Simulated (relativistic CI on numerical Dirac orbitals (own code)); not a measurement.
# Am XXXII: computed level list

Calculated at this level of theory: Dirac-Coulomb-Breit CI, orbitals from a KLI potential per configuration, QED by a radiative potential, unscaled Slater integrals (own radial code, finite nucleus).

Configurations in the expansion (outside the closed core [Kr] 4d10): 4f14.5s2.5p2, 4f14.5s.5p3, 4f14.5s2.5p.5d, 4f14.5p4, 4f14.5s2.5d2, 4f14.5s.5p2.5d, 4f14.5s2.5p.5f, 4f14.5p2.5d2, 4f14.5s2.5p.5g, 4f14.5s.5p2.5f, 4f12.5s2.5p4, 4f14.5s2.5f2, 4f13.5s2.5p3, 4f14.5p3.5d, 4f13.5s.5p4, 4f14.5s.5p.5d2. Levels of other configurations are missing.

The lowest level is 4f14.5s2.5p2 3P_0, with 69 % of that term; Hund's rules for 4f14.5s2.5p2 give 3P with J = 0, in agreement.

```csv
No.,Configuration,Term,J,E (Ry),%,Next component (%),Landé g,jj configuration (%)
1,4f14.5s2.5p2,3P,0,0.0000,69,30 1S,,5p1/2^2 (100)
2,4f14.5s2.5p2,3P,1,6.1142,99,,1.498,5p1/2 5p3/2 (99)
3,4f14.5s2.5p2,1D,2,6.3258,64,35 3P,1.175,5p1/2 5p3/2 (99)
4,4f14.5s.5p3,3P°,2,11.4317,46,29 5S°,1.551,5s 5p3/2 (97)
5,4f14.5s.5p3,3D°,1,12.1802,34,26 1P°,1.085,5s 5p3/2 (95)
6,4f14.5s2.5p2,3P,2,12.6077,64,35 1D,1.320,5p3/2^2 (99)
7,4f14.5s2.5p2,1S,0,13.0711,69,30 3P,,5p3/2^2 (99)
8,4f14.5s2.5p.5d,3F°,2,14.4955,74,20 1D°,0.762,5p1/2 5d3/2 (99)
9,4f14.5s2.5p.5d,3D°,1,15.3920,51,27 1P°,0.853,5p1/2 5d3/2 (95)
10,4f14.5s2.5p.5d,3P°,2,16.0503,41,31 3D°,1.328,5p1/2 5d5/2 (89)
11,4f14.5s2.5p.5d,3F°,3,16.1021,51,23 1F°,1.126,5p1/2 5d5/2 (94)
12,4f14.5s.5p3,3D°,2,17.4391,49,39 5S°,1.507,5s 5p1/2 5p3/2^2 (89)
13,4f14.5s.5p3,3D°,3,17.8545,93,5 4f14.5s2.5p.5d 3F°,1.314,5s 5p1/2 5p3/2^2 (93)
14,4f14.5s.5p3,3P°,0,18.0970,96,3 4f14.5s2.5p.5d 3P°,,5s 5p1/2 5p3/2^2 (96)
15,4f14.5s.5p3,3P°,1,18.4858,45,20 3D°,1.292,5s 5p1/2 5p3/2^2 (95)
16,4f14.5s.5p3,1D°,2,18.5857,70,15 3D°,1.094,5s 5p1/2 5p3/2^2 (92)
17,4f14.5s.5p3,3S°,1,18.6565,38,23 3D°,1.360,5s 5p1/2 5p3/2^2 (97)
18,4f14.5s.5p2.5d,3D,1,19.9110,42,42 5F,0.436,5s 5p1/2^2 5d3/2 (98)
19,4f14.5s.5p2.5d,3D,2,20.0763,29,21 5F,1.152,5s 5p1/2^2 5d3/2 (95)
20,4f14.5s2.5p.5d,3D°,2,21.3855,49,25 1D°,1.045,5p3/2 5d3/2 (92)
21,4f14.5s.5p2.5d,3D,3,21.3923,32,21 5D,1.357,5s 5p1/2^2 5d5/2 (96)
22,4f14.5s2.5p.5d,3P°,1,21.4814,57,35 3D°,1.128,5p3/2 5d3/2 (95)
23,4f14.5s2.5p.5d,3P°,0,21.4887,96,3 4f14.5s.5p3 3P°,,5p3/2 5d3/2 (96)
24,4f14.5s2.5p.5d,3F°,3,21.5024,44,32 1F°,1.111,5p3/2 5d3/2 (93)
25,4f14.5s.5p2.5d,3F,2,21.7523,28,22 1D,1.038,5s 5p1/2^2 5d5/2 (91)
26,4f14.5s2.5p.5d,3F°,4,22.0394,99,,1.248,5p3/2 5d5/2 (99)
27,4f14.5s2.5p.5d,3P°,2,22.2418,43,36 1D°,1.271,5p3/2 5d5/2 (91)
28,4f14.5s2.5p.5d,3D°,3,23.0080,55,42 1F°,1.188,5p3/2 5d5/2 (93)
29,4f14.5s2.5p.5d,1P°,1,23.1355,64,22 3P°,1.077,5p3/2 5d5/2 (95)
30,4f13.5s2.5p3,3G,5,23.5414,52,25 5F,1.204,4f7/2^7 5p3/2 (100)
31,4f13.5s2.5p3,3D,2,23.5868,32,27 1D,1.053,4f7/2^7 5p3/2 (99)
32,4f13.5s2.5p3,3F,3,23.6681,36,27 3D,1.136,4f7/2^7 5p3/2 (100)
33,4f13.5s2.5p3,3F,4,23.7724,50,17 1G,1.184,4f7/2^7 5p3/2 (100)
34,4f14.5p4,3P,2,23.9530,58,27 1D,1.287,5p3/2^2 (85)
35,4f14.5p4,1S,0,24.2946,56,33 3P,,5p3/2^2 (89)
36,4f13.5s2.5p3,3D,1,24.4895,60,25 5F,0.471,4f5/2^5 4f7/2^8 5p3/2 (100)
37,4f14.5s.5p3,3P°,2,24.5783,47,16 1D°,1.423,5s 5p3/2^3 (91)
38,4f13.5s2.5p3,3G,4,24.6342,26,24 1G,1.041,4f5/2^5 4f7/2^8 5p3/2 (100)
39,4f13.5s2.5p3,3F,2,24.7126,49,20 5F,0.862,4f5/2^5 4f7/2^8 5p3/2 (98)
40,4f13.5s2.5p3,3F,3,24.7930,34,29 3G,0.998,4f5/2^5 4f7/2^8 5p3/2 (99)
41,4f14.5s.5p3,1P°,1,25.2914,38,24 3S°,1.188,5s 5p3/2^3 (95)
42,4f14.5s.5p2.5d,5D,0,25.5468,84,13 3P,,5s 5p1/2 5p3/2 5d3/2 (96)
43,4f14.5s.5p2.5d,5D,1,25.5774,54,21 5F,1.165,5s 5p1/2 5p3/2 5d3/2 (98)
44,4f14.5s.5p2.5d,5F,2,25.5976,45,21 3F,1.086,5s 5p1/2 5p3/2 5d3/2 (95)
45,4f14.5s.5p2.5d,5F,3,25.6835,39,26 3F,1.077,5s 5p1/2 5p3/2 5d3/2 (85)
46,4f14.5s2.5p.5f,3G,3,25.9884,38,14 1F,0.927,5p1/2 5f5/2 (55)
47,4f14.5s.5p2.5d,3G,4,26.0367,31,22 3F,1.165,5s 5p1/2 5p3/2 5d3/2 (79)
48,4f14.5s2.5p.5f,3F,2,26.2687,29,22 4f14.5s.5p2.5d 3F,0.917,5p1/2 5f5/2 (58)
49,4f14.5s2.5p.5f,3D,3,26.4746,21,19 4f14.5s.5p2.5d 3F,1.257,5s 5p1/2 5p3/2 5d3/2 (52)
50,4f14.5s.5p2.5d,3F,2,26.5735,52,10 3D,0.940,5s 5p1/2 5p3/2 5d3/2 (74)
51,4f14.5s.5p2.5d,5D,4,26.6256,48,34 5F,1.396,5s 5p1/2 5p3/2 5d5/2 (99)
52,4f14.5s.5p2.5d,5P,1,26.7191,23,23 3P,1.515,5s 5p1/2 5p3/2 5d3/2 (95)
53,4f14.5s.5p2.5d,3D,2,26.7460,29,22 3P,1.384,5s 5p1/2 5p3/2 5d3/2 (84)
54,4f14.5s2.5p.5f,3G,4,26.7757,32,22 1G,1.133,5p1/2 5f7/2 (75)
55,4f14.5s.5p2.5d,5P,3,26.7820,30,20 4f14.5s2.5p.5f 3D,1.331,5p1/2 5f7/2 (41)
56,4f14.5s.5p2.5d,3D,1,26.8504,32,18 5P,1.120,5s 5p1/2 5p3/2 5d3/2 (90)
57,4f14.5s.5p2.5d,3G,5,27.1611,57,42 5F,1.281,5s 5p1/2 5p3/2 5d5/2 (98)
58,4f14.5s.5p2.5d,3P,2,27.1929,39,15 5P,1.368,5s 5p1/2 5p3/2 5d5/2 (93)
59,4f14.5s.5p2.5d,3G,3,27.2384,28,24 4f14.5s2.5p.5f 3G,0.903,5s 5p1/2 5p3/2 5d3/2 (63)
60,4f14.5s.5p2.5d,3D,1,27.3044,57,20 3P,0.934,5s 5p1/2 5p3/2 5d3/2 (65)
61,4f14.5s.5p2.5d,3F,3,27.5370,39,25 3D,1.240,5s 5p1/2 5p3/2 5d5/2 (89)
62,4f14.5s.5p2.5d,3P,0,27.6162,79,12 1S,,5s 5p1/2 5p3/2 5d3/2 (86)
63,4f14.5s.5p2.5d,3P,1,27.7541,41,27 3D,1.151,5s 5p1/2 5p3/2 5d5/2 (53)
64,4f14.5s.5p2.5d,3P,2,27.7916,24,21 1D,1.124,5s 5p1/2 5p3/2 5d5/2 (67)
65,4f14.5s.5p2.5d,3D,3,27.7928,55,23 3F,1.258,5s 5p1/2 5p3/2 5d5/2 (87)
66,4f14.5s.5p2.5d,1G,4,27.8542,50,32 3F,1.130,5s 5p1/2 5p3/2 5d5/2 (89)
67,4f14.5s.5p2.5d,1D,2,27.8810,31,20 3F,1.017,5s 5p1/2 5p3/2 5d3/2 (57)
68,4f14.5s.5p2.5d,3D,1,28.2067,45,28 1P,0.864,5s 5p1/2 5p3/2 5d5/2 (93)
69,4f14.5s.5p2.5d,3D,3,28.2694,35,24 3F,1.205,5s 5p1/2 5p3/2 5d5/2 (81)
70,4f14.5s.5p2.5d,3F,4,28.3157,46,33 3G,1.161,5s 5p1/2 5p3/2 5d5/2 (81)
```

Energies count from the lowest computed level; ° marks odd parity. Filled j subshells are mostly left out of the jj labels.

The mean weight of the leading LS term, summed over parents, in these 70 levels is 49 %, and that of the leading jj configuration (from the same eigenvectors) 88 %, so the LS labels are nominal.

At this charge energies of transitions that change n are usually good to better than 1 %, and those within a shell (Δn = 0) to a few per cent.

LS names give the leading component of a level, which can be under half, so a name can repeat, a term be missing and a line seem to break the LS rules.

The calculation behind this took 1 s of wall time on one thread (processor not recorded).
